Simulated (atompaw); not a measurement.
# Pseudopotential generation for tantalum: PAW (atompaw), PBE, scalar-relativistic.

tantalum (Ta), PAW, made with atompaw 4.2.0.5 (PBE, scalar-relativistic). Core [Kr] 4d10 4f14, reference 5s2 5p6 5d3 6s2 6p0. Waves: 5s (bound): rc 1.60 bohr; 6s (bound): rc 1.80 bohr; 5p (bound): rc 1.55 bohr; 6p (bound, empty): rc 2.20 bohr; 5d (bound): rc 2.20 bohr; 5d channel at 3.9 Ry: rc 2.20 bohr. Local part: troulliermartins scheme with l = 3 at 0 Ry, radius 1.45 bohr. Core correction: smooth core density matched at 2.00 bohr. Augmentation charge: sinc compensation charge, radius 1.90 bohr; PAW radius 2.20 bohr; waves and projectors: custom rrkj gramschmidtortho.

All-electron outer shells of the reference configuration (PBE, scalar-relativistic, ld1.x):

```csv
shell,level (eV),outermost node (bohr),outermost maximum (bohr)
4d,-222.19,0.22,0.46
5s,-73.00,0.54,0.98
5p,-39.40,0.58,1.13
4f,-24.70,–,0.44
6s,-5.44,1.32,2.78
5d,-3.59,0.65,1.58
6p,-1.39,1.60,3.89
```

**Question.** Does this generation succeed?

**Answer.** No. atompaw 4.2.0.5 stopped with "atompaw: The overlap operator has at least one negative eigenvalue!": the overlap operator built from these waves and projectors is not positive definite.

Cost: the atompaw run behind this lasted 41 s of wall time on one thread (processor not recorded).
